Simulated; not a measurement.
Neutral curium, configuration [Rn] 5f8 7s2 (not the ground configuration). All-electron calculation, Dirac Kohn-Sham, LDA (Slater exchange, Perdew-Wang correlation), spin-unpolarised, spherical densities, finite nucleus; open shells fill j = l - 1/2 first; Fermi nuclear charge, rms radius 5.8153 fm. Program: a radial shooting solver on a logarithmic mesh with Libxc functionals.

Normalised radial functions P(r) = r R(r) (large component), r in bohr:

r	6p3/2
0.001168	0.0018
0.001903	0.0044
0.003076	0.0101
0.004971	0.0227
0.008033	0.0477
0.01309	0.0914
0.02115	0.1439
0.03418	0.1545
0.05523	0.0302
0.08998	-0.1916
0.1454	-0.1076
0.235	0.2864
0.3798	-0.0106
0.6137	-0.4447
0.9998	0.3570
1.616	0.8732
2.611	0.4576
4.22	0.0839
6.874	0.0038
11.11	0.0000

6p3/2: eigenvalue -20.756 eV, 4 radial nodes at r = 0.0591, 0.165, 0.377, 0.847 bohr, <r> = 1.80 bohr, 90 % of the charge inside 2.63 bohr.

Timing: the run behind this took 0.27 s (wall time) on one thread (processor not recorded).
